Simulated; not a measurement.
Cost and result up the ladder for diborane mono Et (C2H10B2) (14 atoms). The state is a singlet with charge 0. Geometry: PBE0-D4/def2-SVP.

```xyz
14

B    -0.465    0.804    0.502
B     1.255    1.247    0.485
C    -1.053   -0.522   -0.123
C    -0.090   -1.493   -0.792
H    -1.196    1.601    1.040
H     0.296    1.493   -0.376
H     2.064    0.517   -0.029
H     1.583    2.287    0.996
H     0.554    0.561    1.356
H    -1.843   -0.212   -0.833
H    -1.614   -1.029    0.685
H     0.677   -1.855   -0.089
H    -0.612   -2.378   -1.190
H     0.445   -1.023   -1.632
```

The program on 2 threads of Arm Neoverse V1 on a shared host. Times are rough, and most runs start from the orbitals of an earlier one. r2SCAN0-D4/def2-TZVP serves as the yardstick here, not as an exact answer. Differences are given only for rows in sets of like size (and for xTB, whose basis is part of the method), since another set adds its own error. Binding counts from free atoms at the same level (B doublet, C triplet, H doublet; other spins of the atoms weren't run), without zero-point energy or a counterpoise term.

HSE06 is defined as in plane-wave codes, on full-range PBE exchange. Correlated methods freeze 4 core orbitals. Another isomer (singlet) lies 0.51 eV lower at PBE0-D4/def2-TZVP; other spin states weren't run for this one.

Correlated methods converge slowly with the basis.

```json
{"level": "HF/STO-3G", "functions": "30", "wall time": "0.15 s", "binding energy per atom (eV)": "3.82", "difference from r2SCAN0-D4/def2-TZVP (eV)": "–"}
{"level": "PBE-D4/def2-SVP", "functions": "106", "wall time": "1.4 s", "binding energy per atom (eV)": "3.79", "difference from r2SCAN0-D4/def2-TZVP (eV)": "–"}
{"level": "PBE0-D4/def2-SVP", "functions": "106", "wall time": "1.6 s", "binding energy per atom (eV)": "3.78", "difference from r2SCAN0-D4/def2-TZVP (eV)": "–"}
{"level": "PBE0-D4/def2-TZVP", "functions": "184", "wall time": "3 s", "binding energy per atom (eV)": "3.75", "difference from r2SCAN0-D4/def2-TZVP (eV)": "0.02"}
{"level": "BHLYP-D4/def2-TZVP", "functions": "184", "wall time": "3 s", "binding energy per atom (eV)": "3.68", "difference from r2SCAN0-D4/def2-TZVP (eV)": "-0.05"}
{"level": "HSE06-D4/def2-TZVP", "functions": "184", "wall time": "3.2 s", "binding energy per atom (eV)": "3.75", "difference from r2SCAN0-D4/def2-TZVP (eV)": "0.02"}
{"level": "PBE-D4/def2-TZVP (with forces)", "functions": "184", "wall time": "3.3 s", "binding energy per atom (eV)": "3.77", "difference from r2SCAN0-D4/def2-TZVP (eV)": "0.04"}
{"level": "r2SCAN-D4/def2-TZVP", "functions": "184", "wall time": "4.7 s", "binding energy per atom (eV)": "3.75", "difference from r2SCAN0-D4/def2-TZVP (eV)": "0.02"}
{"level": "r2SCAN0-D4/def2-TZVP", "functions": "184", "wall time": "5 s", "binding energy per atom (eV)": "3.73", "difference from r2SCAN0-D4/def2-TZVP (eV)": "0.00"}
{"level": "CCSD(T)/def2-TZVP", "functions": "184", "wall time": "53 s", "binding energy per atom (eV)": "3.60", "difference from r2SCAN0-D4/def2-TZVP (eV)": "-0.12"}
```
